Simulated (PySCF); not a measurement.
A series of related molecules.

All values: B3LYP/def2-SVPD (PySCF) at GFN2-xTB geometries, gas phase, one conformer each. Core orbitals are frozen in the response; Δα² is half the sum of the squared differences of the principal polarisabilities.

Task: Rank by HOMO energy, lowest first.
A. `C#C[Si@H](F)[SiH2]P`
B. `C=C([Si@@H]([SiH2]P)F)C`
C. `C=CC[Si@@H](F)[SiH2]P`
D. `[SiH2](P)[SiH](F)F`

Result: D (-7.60 eV), A (-7.45 eV), B (-7.33 eV), C (-7.08 eV).

Task: Rank by HOMO–LUMO gap, highest first.
A. `C=C(C)[Si@H](F)[SiH2]P`
B. `F[Si@H](P)[SiH2]P`
C. `C[Si@@H](F)[SiH2]P`
D. `CC#C[Si@H]([SiH2]P)F`

Result: C (6.41 eV), A (6.22 eV), D (6.04 eV), B (5.82 eV).

Task: Rank by polarisability anisotropy Δα, highest first.
A. `[CH:1]#[C:2][Si@H:3]([F:4])[SiH2:5][PH2:6]` with C2–Si3–Si5–P6 -71°, Si3–Si5–P6–H 163° and 70°
B. `[F:1][CH:2]([F:3])[Si@H:4]([F:5])[SiH2:6][PH2:7]` with F1–C2–Si4–F5 97°, C2–Si4–Si6–P7 -66°, Si4–Si6–P7–H 72° and 165°
C. `[F:1][Si@@H:2]([CH2:3][SiH3:4])[SiH2:5][PH2:6]` with F1–Si2–C3–Si4 -46°, F1–Si2–Si5–P6 -176°, Si2–Si5–P6–H 74° and 167°
D. `[F:1][SiH:2]([F:3])[SiH2:4][PH2:5]` with F1–Si2–Si4–P5 54°, Si2–Si4–P5–H -46° and 47°
E. `[F:1][Si@H:2]([PH2:3])[SiH2:4][PH2:5]` with F1–Si2–P3–H -83° and -176°, F1–Si2–Si4–P5 -50°, Si2–Si4–P5–H -49° and 44°
F. `[F:1][Si@@H:2]([SiH2:3][PH2:4])[CH:5]1[CH2:6][CH2:7]1` with F1–Si2–Si3–P4 0°, Si2–Si3–P4–H 44° and -49°, F1–Si2–C5–C6 171°

Result: E (10.94 Å³), F (8.10 Å³), C (6.48 Å³), D (5.34 Å³), A (4.27 Å³), B (3.53 Å³).

All values together:

| SMILES | formula | μ (D) | HOMO (eV) | LUMO (eV) | α (Å³) | Δα (Å³) | electrons | α per electron (Å³) |
| --- | --- | --- | --- | --- | --- | --- | --- | --- |
| F[Si@H](P)[SiH2]P | FH7P2Si2 | 1.57 | -6.96 | -1.14 | 17.47 | 10.94 | 74 | 0.236 |
| C#C[Si@H](F)[SiH2]P | C2H6FPSi2 | 1.86 | -7.45 | -1.52 | 15.37 | 4.27 | 70 | 0.220 |
| FC[Si@H](F)[SiH2]P | CH7F2PSi2 | 0.30 | -7.42 | -1.28 | 14.17 | 3.64 | 74 | 0.191 |
| FC(F)[Si@H](F)[SiH2]P | CH6F3PSi2 | 1.13 | -7.61 | -1.46 | 14.25 | 3.53 | 82 | 0.174 |
| CC#C[Si@@H](F)[SiH2]P | C3H8FPSi2 | 2.73 | -7.31 | -1.27 | 17.67 | 6.30 | 78 | 0.227 |
| F[Si@@H]([SiH2]P)C1CC1 | C3H10FPSi2 | 1.93 | -7.07 | -1.09 | 17.58 | 8.10 | 80 | 0.220 |
| FC(F)=C(F)[Si@H](F)[SiH2]P | C2H5F4PSi2 | 2.12 | -7.66 | -1.65 | 16.36 | 8.55 | 96 | 0.170 |
| C[Si@@H](F)[SiH2]P | CH8FPSi2 | 1.77 | -7.35 | -0.95 | 14.20 | 3.64 | 66 | 0.215 |
| F[Si@@H](C[SiH3])[SiH2]P | CH10FPSi3 | 1.67 | -7.37 | -1.00 | 18.40 | 6.48 | 82 | 0.224 |
| C=CC[Si@@H](F)[SiH2]P | C3H10FPSi2 | 1.29 | -7.08 | -1.10 | 17.39 | 3.69 | 80 | 0.217 |
| C=C(C)[Si@H](F)[SiH2]P | C3H10FPSi2 | 1.60 | -7.33 | -1.10 | 17.62 | 3.71 | 80 | 0.220 |
| F[SiH](F)[SiH2]P | F2H5PSi2 | 1.89 | -7.60 | -1.26 | 12.33 | 5.34 | 66 | 0.187 |

Conformers: `[F:1][Si@H:2]([PH2:3])[SiH2:4][PH2:5]` with F1–Si2–P3–H -83° and -176°, F1–Si2–Si4–P5 -50°, Si2–Si4–P5–H -49° and 44°; `[CH:1]#[C:2][Si@H:3]([F:4])[SiH2:5][PH2:6]` with C2–Si3–Si5–P6 -71°, Si3–Si5–P6–H 163° and 70°; `[F:1][CH2:2][Si@H:3]([F:4])[SiH2:5][PH2:6]` with F1–C2–Si3–F4 144°, C2–Si3–Si5–P6 -75°, Si3–Si5–P6–H 71° and 164°; `[F:1][CH:2]([F:3])[Si@H:4]([F:5])[SiH2:6][PH2:7]` with F1–C2–Si4–F5 97°, C2–Si4–Si6–P7 -66°, Si4–Si6–P7–H 72° and 165°; `[CH3:1][C:2]#[C:3][Si@@H:4]([F:5])[SiH2:6][PH2:7]` with C3–Si4–Si6–P7 63°, Si4–Si6–P7–H -72° and -164°; `[F:1][Si@@H:2]([SiH2:3][PH2:4])[CH:5]1[CH2:6][CH2:7]1` with F1–Si2–Si3–P4 0°, Si2–Si3–P4–H 44° and -49°, F1–Si2–C5–C6 171°; `[F:1][C:2]([F:3])=[C:4]([F:5])[Si@H:6]([F:7])[SiH2:8][PH2:9]` with C2–C4–Si6–F7 -78°, C4–Si6–Si8–P9 -152°, Si6–Si8–P9–H -80° and -173°; `[CH3:1][Si@@H:2]([F:3])[SiH2:4][PH2:5]` with C1–Si2–Si4–P5 75°, Si2–Si4–P5–H -163° and -70°; `[F:1][Si@@H:2]([CH2:3][SiH3:4])[SiH2:5][PH2:6]` with F1–Si2–C3–Si4 -46°, F1–Si2–Si5–P6 -176°, Si2–Si5–P6–H 74° and 167°; `[CH2:1]=[CH:2][CH2:3][Si@@H:4]([F:5])[SiH2:6][PH2:7]` with C1–C2–C3–Si4 -95°, C2–C3–Si4–F5 -66°, C3–Si4–Si6–P7 52°, Si4–Si6–P7–H 68° and 161°; `[CH2:1]=[C:2]([CH3:3])[Si@H:4]([F:5])[SiH2:6][PH2:7]` with C1–C2–Si4–F5 -150°, C2–Si4–Si6–P7 -64°, Si4–Si6–P7–H 70° and 163°; `[F:1][SiH:2]([F:3])[SiH2:4][PH2:5]` with F1–Si2–Si4–P5 54°, Si2–Si4–P5–H -46° and 47°.

Task: How closely does the mean polarisability follow the number of electrons in this set?

Result: The correlation coefficient is 0.52; α per electron runs from 0.170 to 0.236 Å³.

Timing: 12 timed runs behind this (TDDFT B3LYP/def2-SVPD; inputs of 10 to 17 atoms) took 14 to 89 s of wall time each (median 34 s), on one thread of various Arm Neoverse and Intel Xeon processors. The hosts were shared with other jobs.
